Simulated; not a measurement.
At LXXII, 14 electrons, occupied as [Ne] 3s2 3p2. Method: Dirac Kohn-Sham, PBE, spin-unpolarised, spherical densities, finite nucleus; open shells fill j = l - 1/2 first; Fermi nuclear charge, rms radius 5.5391 fm; computed with a radial shooting solver on a logarithmic mesh with Libxc functionals.

Unscreened Slater integrals over Kohn-Sham orbitals (eV). Large and small components are both included. Empty in this configuration: 3p3/2.

integral,value
"F0(3p1/2,3p1/2)",171.39
"F0(3p1/2,3s1/2)",164.68
"G1(3p1/2,3s1/2)",100.45
"F0(3p1/2,2p3/2)",222.74
"G2(3p1/2,2p3/2)",24.784
"F0(3p1/2,2p1/2)",231.18
"G0(3p1/2,2p1/2)",27.717
"F0(3p1/2,3p3/2)",163.11
"G2(3p1/2,3p3/2)",76.729
"F0(3s1/2,3s1/2)",159.43
"F0(3s1/2,2p3/2)",207.49
"G1(3s1/2,2p3/2)",21.650
"F0(3s1/2,2p1/2)",213.89
"G1(3s1/2,2p1/2)",22.224
"F0(3s1/2,3p3/2)",157.64
"G1(3s1/2,3p3/2)",101.22
"F0(2p3/2,2p3/2)",410.71
"F2(2p3/2,2p3/2)",195.42
"F0(2p3/2,2p1/2)",442.40
"G2(2p3/2,2p1/2)",187.58
"F0(2p3/2,3p3/2)",206.64
"F2(2p3/2,3p3/2)",55.404
"G0(2p3/2,3p3/2)",22.412
"G2(2p3/2,3p3/2)",24.642
"F0(2p1/2,2p1/2)",485.70
"F0(2p1/2,3p3/2)",213.39
"G2(2p1/2,3p3/2)",23.869
"F0(3p3/2,3p3/2)",156.31
"F2(3p3/2,3p3/2)",77.255

Cost: the run behind this took 0.05 s of wall time on one thread (processor not recorded).
